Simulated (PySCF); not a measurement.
trans-1,3,3,3-tetrafluoropropene (C₃H₂F₄), SMILES FC(/C=C/F)(F)F.

The structure is a stationary point at ωB97X-D3(BJ)/def2-SVP.

Two levels are set side by side: TDA-PBE/def2-SVPD (PySCF) and TDA-M06-2X/def2-SVPD (PySCF). Vertical, same geometry. The lowest singlet is HOMO→LUMO+1 98 % with PBE and HOMO→LUMO+1 68 %, HOMO→LUMO+2 21 % with the other functional; states are paired by order. Differences are taken from unrounded values.

| quantity | TDA-M06-2X |
|---|---|
| lowest singlet excitation (eV) | 8.14 |
| lowest triplet excitation (TDA) (eV) | 4.76 |
| first bright state (f over 0.05) (eV) | 8.27 |
| its oscillator strength | 0.51 |

Task: What does TDA-PBE give, and how far is it from TDA-M06-2X? (An estimate is asked for; the answer gives what the named calculation found.)

Result: 
```csv
quantity,TDA-PBE,TDA-PBE minus TDA-M06-2X
lowest singlet excitation (eV),7.55,-0.59
lowest triplet excitation (TDA) (eV),4.47,-0.29
first bright state (f over 0.05) (eV),7.80,-0.47
its oscillator strength,0.39,-0.12
```

Functionals without exact exchange tend to place singlet excitations lower, as here. Differences between two approximate levels are no errors against the true value.

Rough cost on one machine, each run with all the roots and properties that it gave: TDA-M06-2X against TDA-PBE about 8 times.
